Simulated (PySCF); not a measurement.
Theory: core-valence-separated Tamm–Dancoff BHandHLYP/aug-pcX-1 (pcseg-1 on H, def2-SVPD on Si) in PySCF, non-relativistic, gas phase, PBE0-D3(BJ)/def2-SVP geometry. The energies are unshifted.

Main lines of an unknown, eV (oscillator strength): C K: 285.3 (0.011), 285.6 (0.017), 285.8 (0.021), 285.8 (0.019), 286.2 (0.051); F K: 684.8 (0.031), 685.5 (0.028), 686.3 (0.005), 686.4 (0.005), 687.4 (0.003). Listed: the first five lines at most of each edge with a tenth or more of its strongest line's intensity; roots within 0.03 eV on the same or equivalent atoms are summed. Only the lowest roots were sought, and the top ones are left out.

Question: Which candidate gives them?
A. `C[C@@]1(C(F)F)C[SiH2]1`
B. `FC(F)C[C@H]1C[SiH2]1`
C. `F[C@@H]1C[SiH2][C@@H](F)C1`

Answer: C. 

- `F[C@@H]1C[SiH2][C@@H](F)C1`: C K: 285.3 (0.011), 285.6 (0.017), 285.8 (0.021), 285.8 (0.019), 286.2 (0.051); F K: 684.8 (0.031), 685.5 (0.028), 686.3 (0.005), 686.4 (0.005), 687.4 (0.003). First C line listed at 285.3 eV, hole on the sp3 carbon bound to silicon; first F line listed at 684.8 eV, hole on the alkyl fluorine.
- `C[C@@]1(C(F)F)C[SiH2]1`: C K: 284.7 (0.031), 285.0 (0.036), 285.6 (0.011), 285.9 (0.016), 286.0 (0.009); F K: 686.1 (0.023), 686.5 (0.018), 686.9 (0.008), 687.0 (0.017), 687.3 (0.003). First C line listed at 284.7 eV, hole on the sp3 carbon bound to silicon; first F line listed at 686.1 eV, hole on the fluorine of a CF2 group.
- `FC(F)C[C@H]1C[SiH2]1`: C K: 284.8 (0.028), 285.1 (0.034), 285.6 (0.014), 285.7 (0.021), 285.9 (0.022); F K: 686.5 (0.021), 686.6 (0.021), 687.0 (0.015), 687.0 (0.014), 687.5 (0.004). First C line listed at 284.8 eV, hole on the sp3 carbon bound to silicon; first F line listed at 686.5 eV, hole on the fluorine of a CF2 group.

One conformer each; other structures than these candidates weren't tested.

Cost: 3 timed runs behind this (inputs of 15 atoms) took 30 to 48 s of wall time each, on one thread of Arm Neoverse N1 or Arm Neoverse V1. The hosts were shared, so the times are rough.
